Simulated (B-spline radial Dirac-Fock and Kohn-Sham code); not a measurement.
**Auger parameter of berkelium: the L3 level and its strongest L3-MM line**

Model: ΔSCF Dirac-Fock with Breit, self-energy and vacuum polarisation, finite nucleus, configuration average. Program: a B-spline atomic structure program. The modified Auger parameter α′ is the binding energy plus the kinetic energy of the Auger electron; it does not depend on the energy zero. For free ions it tends to fall with charge, since less charge screens the final holes.

```csv
species,configuration,binding 2p3/2 (eV),Auger line,kinetic (eV),α′ (eV)
Bk,[Rn] 5f9 7s2,19438.4,M4M5 J=4,10833.2,30271.6
Bk,[Rn] 5f10 7s1,19431.8,M4M5 J=4,10841.9,30273.7
Bk,[Rn] 5f9 6d2,19436.6,M4M5 J=4,10836.7,30273.3
Bk⁺,[Rn] 5f9 7s1,19445.4,M4M5 J=4,10824.9,30270.3
Bk⁺,[Rn] 5f8 6d1 7s1,19451.3,M4M5 J=4,10817.5,30268.8
Bk²⁺,[Rn] 5f9,19453.4,M4M5 J=4,10815.9,30269.3
Bk²⁺ (Watson 1.8 Å),[Rn] 5f9,19437.6,M4M5 J=4,10831.9,30269.4
Bk²⁺ (Watson 2.7 Å),[Rn] 5f9,19442.8,M4M5 J=4,10826.6,30269.3
Bk³⁺,[Rn] 5f8,19470.4,M4M5 J=4,10796.2,30266.6
Bk³⁺,[Rn] 5f7 7s1,19479.2,M4M5 J=4,10785.6,30264.8
Bk³⁺,[Rn] 5f7 7p1,19480.6,M4M5 J=4,10784.2,30264.8
Bk³⁺ (Watson 1.8 Å),[Rn] 5f8,19446.5,M4M5 J=4,10820.2,30266.6
Bk³⁺ (Watson 2.7 Å),[Rn] 5f8,19454.4,M4M5 J=4,10812.2,30266.6
Bk⁴⁺,[Rn] 5f7,19489.1,M4M5 J=4,10774.9,30264.0
Bk⁴⁺ (Watson 2.2 Å),[Rn] 5f7,19462.9,M4M5 J=4,10801.1,30264.0
Bk⁵⁺,[Rn] 5f6,19509.3,M4M5 J=4,10752.2,30261.5
Bk⁶⁺,[Rn] 5f5,19530.9,M4M5 J=4,10728.2,30259.1
Bk⁷⁺,[Rn] 5f4,19553.8,M4M5 J=4,10702.9,30256.7
```

Values without a named source are computed, but for edge energies of neutral atoms, which are taken from tables.

Of two of the runs behind this, the shorter took 54 s of wall time and the longer 55 s, on one thread of Arm Neoverse V2. The hosts were shared, so the times are rough.
